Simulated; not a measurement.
`BCO[SiH3]` + `[SiH3][GaH][SH]` → `B[S][GaH][SiH3]` + `CO[SiH3]`  (ligand exchange at a B–C bond)

Computed with an electronic-structure code on PBE0-D4/def2-TZVP structures; ΔE is electronic, products minus reactants. CCSD(T)/CBS is the MP2 limit (def2-TZVPP, def2-QZVPP) plus CCSD(T) − MP2 in def2-TZVPP, frozen cores. For Ga outer-core shells are correlated without core-valence functions, which leaves a few kJ/mol of doubt a bond. Scalar relativity is left out up to krypton. Each species was taken in one conformer, which may not be the lowest.

`BCO[SiH3]`:

Z-matrix (Å, degrees):
```
C
O 1 1.414
B 1 1.547 2 115.4
H 1 1.106 2 111.1 3 122.6
H 1 1.106 2 111.1 3 -122.6
Si 2 1.643 1 121.8 3 -179.8
H 3 1.197 1 117.4 2 180.0
H 3 1.194 1 122.2 2 -0.0
H 6 1.491 2 110.8 1 59.7
H 6 1.481 2 106.7 1 179.9
H 6 1.491 2 110.8 1 -59.9
```

`[SiH3][GaH][SH]`:

Z-matrix (Å, degrees):
```
Si
Ga 1 2.404
H 1 1.489 2 110.5
H 1 1.488 2 110.9 3 120.2
H 1 1.489 2 110.6 3 -119.5
S 2 2.205 1 118.6 3 -119.7
H 2 1.565 1 128.2 3 60.2
H 6 1.343 2 95.4 1 -0.0
```

`B[S][GaH][SiH3]`:

```xyz
10

B    -1.475   -1.315    0.925
S    -2.143   -0.690   -0.601
Ga   -0.471    0.604   -1.331
Si    1.532    0.764   -0.003
H    -2.159   -2.058    1.562
H    -0.384   -1.011    1.307
H    -0.795    1.306   -2.697
H     2.160   -0.576    0.153
H     2.514    1.670   -0.659
H     1.221    1.306    1.346
```

`CO[SiH3]`:

```xyz
9

C     0.380   -0.654    1.132
O     0.741    0.266    0.129
Si   -0.275    0.677   -1.094
H    -0.497   -0.312    1.695
H     1.218   -0.753    1.824
H     0.159   -1.642    0.711
H     0.451    1.660   -1.931
H    -1.531    1.277   -0.562
H    -0.646   -0.518   -1.903
```

```tsv
species	CCSD(T)/def2-SVP energy (Eh)
`BCO[SiH3]`	-430.79682
`[SiH3][GaH][SH]`	-2612.69100
`B[S][GaH][SiH3]`	-2638.04157
`CO[SiH3]`	-405.48034
```

Task: Work out ΔE.

Result: ΔE = (-2638.04157) + (-405.48034) − (-430.79682) − (-2612.69100) = -0.03409 Eh = -21.4 kcal/mol. CCSD(T)/CBS gives -20.1 kcal/mol.

Largest T1 diagnostic among the species: 0.014.

At CCSD(T), def2-SVP lies −1.3 kcal/mol from the extrapolated value and def2-TZVPP −0.3 kcal/mol. The D4 term adds −1.1 kcal/mol with B3LYP and −0.6 kcal/mol with PBE0; it sums over pairs of atoms, weighted by their polarisabilities, and B3LYP, whose exchange is more repulsive, gets the larger term.

B3LYP here is the variant with VWN-RPA as its local correlation; programs differ in this.

Wall-clock times of runs on species here (8 to 11 atoms): PBE0-D4/def2-TZVPP single point (4 runs), 2.6 to 6 s each on 2 threads; MP2/def2-QZVPP single point (4 runs), 16 to 25 s each on 2 threads, plus one NVIDIA H100 GPU for one of the runs; PBE0-D4/def2-TZVP relaxation (4 runs), 15 to 70 s each on 2 threads, plus one NVIDIA H100 GPU for one of the runs; PBE0-D4/def2-TZVP vibrational analysis (4 runs), 69 s to 2.4 min each on 2 threads, plus one NVIDIA H100 GPU for one of the runs. They ran on various AMD EPYC and Intel Xeon processors (where recorded). Some hosts and some GPUs were shared, and the program was a development build.
